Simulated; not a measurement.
Species: neutral meitnerium. Configuration: [Hg] 5f14 6p4 6d7 7s2 7d2 (a chosen configuration; the ground configuration is not known). All-electron calculation, scalar-relativistic Kohn-Sham, PBE, spin-polarised, spherical densities, finite nucleus; open shells are filled with parallel spins first (spin-orbit coupling, left out, can overturn this in heavy ions); Fermi nuclear charge, rms radius 6.02 fm (estimated from 0.836 A^(1/3) + 0.57 fm). Program: a radial shooting solver on a logarithmic mesh with Libxc functionals.

Local quantities along the radius. ELF = 1/(1 + alpha^2) is the electron localisation function; alpha = (tau - tau_W)/tau_unif compares the Pauli kinetic energy density with that of the uniform gas (summed over spins). tau is taken from the large components.

| r (bohr) | ELF | alpha |
|---|---|---|
| 0.001087 | 1.000 | 0.01957 |
| 0.001533 | 0.999 | 0.02687 |
| 0.002163 | 0.998 | 0.03971 |
| 0.003051 | 0.996 | 0.06470 |
| 0.00427 | 0.986 | 0.1177 |
| 0.006023 | 0.941 | 0.2511 |
| 0.008496 | 0.736 | 0.5989 |
| 0.01198 | 0.395 | 1.236 |
| 0.0169 | 0.376 | 1.288 |
| 0.02365 | 0.646 | 0.7396 |
| 0.03337 | 0.747 | 0.5819 |
| 0.04707 | 0.482 | 1.036 |
| 0.06639 | 0.399 | 1.228 |
| 0.09365 | 0.689 | 0.6714 |
| 0.1321 | 0.457 | 1.090 |
| 0.1848 | 0.464 | 1.075 |
| 0.2607 | 0.696 | 0.6614 |
| 0.3678 | 0.300 | 1.526 |
| 0.5188 | 0.614 | 0.7929 |
| 0.7318 | 0.548 | 0.9086 |
| 1.032 | 0.427 | 1.159 |
| 1.445 | 0.466 | 1.071 |
| 2.038 | 0.465 | 1.072 |
| 2.874 | 0.274 | 1.627 |
| 4.054 | 0.033 | 5.434 |
| 5.719 | 0.160 | 2.295 |
| 8.067 | 0.163 | 2.264 |
| 11.29 | 0.043 | 4.709 |
| 15.92 | 0.002 | 20.14 |

On this mesh the ELF has minima near r = 0.014, 0.056, 0.16, 0.37, 4.1 bohr, which separate the shells, and maxima near 0.033 (0.75), 0.094 (0.69), 0.26 (0.70), 0.61 (0.64), 1.7 (0.47), 6.8 (0.19).

Self-consistent cycle (total energy in hartree, residual of the potential): 1: -43586.06925, 2e+01; 2: -43588.80329, 1e+01; 3: -43586.08491, 2e+00; 4: -43585.17748, 2e-01; 5: -43585.17150, 2e-02; 6: -43585.17939, 2e-03; 7: -43585.17963, 5e-04; 8: -43585.17971, 4e-04; 9: -43585.17969, 8e-05; 10: -43585.17969, 8e-05; 11: -43585.17969, 1e-06; 12: -43585.17969, 5e-07; 13: -43585.17969, 1e-07; 14: -43585.17969, 1e-08.

Cost: the run behind this took 0.51 s (wall time) on one thread (processor not recorded).
